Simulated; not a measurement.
The gradient vanishes at this geometry of PbH3.

```xyz
4

Pb    -0.4227     0.0000     0.0000
H     -0.4873     0.0000     2.0298
H     -0.4873     0.0000    -2.0298
H      1.3973     0.0000     0.0000
```
Charge 0, spin multiplicity 2.

A frequency calculation with Hartree-Fock/def2-TZVP with def2 ECPs, unrestricted follows. What does it show?

Saddle of order 2, 827i, 456i cm⁻¹. Vibrational wavenumbers (cm⁻¹): 827i, 456i, 456, 733, 1126, 1731. The lowest imaginary mode moves mainly H2, H3. Stepping along it and relaxing lowers the energy by 33.0 kcal/mol: the bonds are kept, in a shape that is pyramidal, angles summing to 328° (that point against this one: H–Pb 1.76 against 1.82/2.03 Å; sorted bond angles differing by up to 67°, perhaps another electronic state), and the point group is then C3v (minimum). At the final point <S²> = 0.76. Spin–orbit coupling is left out, which matters for heavy atoms. At the first point: <S²> is 0.85 against 0.75 for a pure state.
